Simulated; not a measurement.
All-electron atom: At IV in [Hg] 6p2 (the NIST ground configuration). All-electron calculation, Dirac Kohn-Sham, PBEsol, spin-unpolarised, spherical densities, point nucleus; open shells are shared between the two j in proportion to 2j + 1. Program: a radial shooting solver on a logarithmic mesh with Libxc functionals.

Normalised radial functions P(r) = r R(r) (large component), r in bohr:

```
   r/bohr * 5p1/2, o 5p3/2 (the largest magnitude, 1.31, reaches the edge; | marks zero, & curves that meet)
 0.001966                             o*
 0.002271                             o*
 0.002644                             o*
 0.003078                             o*
 0.003555                             o*
 0.004138                             |&
 0.004817                             |o*
 0.005564                             |o*
 0.006477                             |o*
  0.00754                             |o *
 0.008778                             | o*
  0.01014                             | o *
   0.0118                             |  o*
  0.01374                             |   o*
  0.01587                             |   o *
  0.01847                             |    o*
   0.0215                             |     o*
  0.02483                             |     o*
  0.02891                             |      &
  0.03366                             |      &
  0.03918                             |     *o
  0.04525                             |    *o
  0.05268                             | *  o
  0.06133                            *| o
  0.07083                         *  o|
  0.08245                      *  o   |
  0.09599                    * o      |
   0.1109                   *o        |
   0.1291                   o*        |
   0.1502                     o *     |
   0.1749                         o  *|
    0.202                             |o    *
   0.2352                             |       o   *
   0.2738                             |            o *
   0.3162                             |             &
   0.3681                             |        *  o
   0.4285                             *     o
   0.4948                   *      o  |
   0.5761          *     o            |
   0.6707    *   o                    |
   0.7807  * o                        |
   0.9017    &                        |
     1.05       o *                   |
    1.222            o  *             |
    1.411                  o *        |
    1.643                      o *    |
    1.913                          o* |
    2.209                           o*|
    2.572                            o*
    2.994                             &
    3.485                             &
    4.025                             &
    4.686                             &
    5.455                             &
      6.3                             &
    7.334                             &
```

5p1/2: eigenvalue -168.92 eV, 3 radial nodes at r = 0.0598, 0.177, 0.430 bohr, <r> = 0.834 bohr, 90 % of the charge inside 1.20 bohr. 5p3/2: eigenvalue -138.96 eV, 3 radial nodes at r = 0.0688, 0.196, 0.471 bohr, <r> = 0.920 bohr, 90 % of the charge inside 1.32 bohr.

Cost: the calculation behind this took 0.18 s of wall time on one thread (processor not recorded).
